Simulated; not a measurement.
An input meant for Cr(NH2)2 (CrN₂H₄) (charge 0, quintet).

```yaml
crystal:
  periodic: [false, false, false]
  atoms:
    - {symbol: Cr, position_ang: [0.262135, -0.299074, -0.002938]}
    - {symbol: N, position_ang: [0.051511, -0.073476, 1.842892]}
    - {symbol: H, position_ang: [0.518934, 0.622938, 2.409478]}
    - {symbol: H, position_ang: [-0.697311, -0.462568, 2.401616]}
    - {symbol: N, position_ang: [0.046818, -0.038411, -1.843489]}
    - {symbol: H, position_ang: [0.528028, 0.655453, -2.401370]}
    - {symbol: H, position_ang: [-0.710125, -0.404872, -2.406200]}
basis:
  gaussian: {orbitals: "6-31G*", final_grid: {core_spheres: 1, valence_spheres: 1, degree: 3}}
magnetization: {spin_polarized: true, initial_magnetization: 4}
hamiltonian: {xc: {name: PBE}}
```

```sh
$ dft run in.yaml --threads 2 --pin off --events-out ev --progress --plain --max-ram 4352MiB
```

Output, abridged:

```
Functional definition: PBE
913 factors; their error is unknown
mean field evaluation 1: about -31435.6778 eV, gradient 6.5e1 eV
mean field evaluation 2: about -31366.5954 eV, gradient 1.2e2 eV
mean field evaluation 4: about -31450.8462 eV, gradient 2.9e1 eV
mean field evaluation 8: about -31434.2187 eV, gradient 1.0e2 eV
mean field evaluation 16: about -31580.9973 eV, gradient 5.0e0 eV
mean field evaluation 32: about -31581.3236 eV, gradient 2.2e-3 eV
a density is far from that of the atoms, so the factors are made again for it
776 factors; integrals over basis functions are off by at most 1.1e-3 eV
mean field evaluation 64: about -31434.0991 eV, gradient 1.0e2 eV
mean field -31581.32338808 eV, -1160.5922279220 hartree, gradient 2.4e-5 eV, S^2 6.012387; 0 other end points of the search recorded, 0 dependent functions left out
reference -31581.32349138 eV, -1160.5922317184 hartree; 23, 19 occupied and 51, 55 virtual orbitals, 776 factors
Total energy: -31581.32349138 eV, -1160.5922317184 hartree
```

In this input the integration grid is far too coarse. The calculation finished and met its thresholds. The result belongs to that input, not to the species as meant.

The 6-31G sets use Cartesian d functions.

The calculation behind this (7 atoms in its input) needed 5.5 s of wall time on 2 threads of Intel Xeon Platinum 8375C. The host was shared, and the program was a development build.
